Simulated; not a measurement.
`F[CH]([SiH3])[ZnH]` + `N[SiH3]` → `[SiH3]N[SiH3]` + `F[CH2][ZnH]`  (ligand exchange at the Si–C bond)

Calculated with an electronic-structure code (gas phase, PBE0-D4/def2-TZVP geometries, no zero-point term in ΔE). CCSD(T)/CBS adds triple-zeta CCSD(T) − MP2 to the extrapolated MP2 energy (def2 sets, frozen cores). This one scheme is used for every species. Scalar relativity is left out up to krypton.

```json
{"species": "`F[CH]([SiH3])[ZnH]`", "CCSD(T)/CBS(def2) energy (Eh)": "-2208.26193"}
{"species": "`N[SiH3]`", "CCSD(T)/CBS(def2) energy (Eh)": "-346.80422"}
{"species": "`[SiH3]N[SiH3]`", "CCSD(T)/CBS(def2) energy (Eh)": "-637.10515"}
{"species": "`F[CH2][ZnH]`", "CCSD(T)/CBS(def2) energy (Eh)": "-1917.98456"}
```

**Question.** Work out ΔE.

**Answer.** ΔE = (-637.10515) + (-1917.98456) − (-2208.26193) − (-346.80422) = -0.02356 Eh = -14.8 kcal/mol.

Largest T1 diagnostic among the species: 0.015.

From BLYP to BHLYP (50 % exact exchange), in def2-TZVPP and without D4, ΔE moves by −2.5 kcal/mol. Leaving LDA and LC-ωPBE aside and taking each functional with its dispersion term where it has one, the values, not all of them listed here, spread over 4.0 kcal/mol, from BHLYP-D4 to PBE-D4.

Wall-clock times of runs on species here (6 to 10 atoms): PBE-D4/def2-TZVPP single point (4 runs), 0.65 to 3.6 s each; PBE0-D4/def2-TZVP vibrational analysis (4 runs), 15 s to 2.8 min each. They ran on 2 to 4 threads of Arm Neoverse V2 or Intel Xeon Platinum 8175M (where recorded). Some hosts were shared, so the times are rough. The program was a development build.
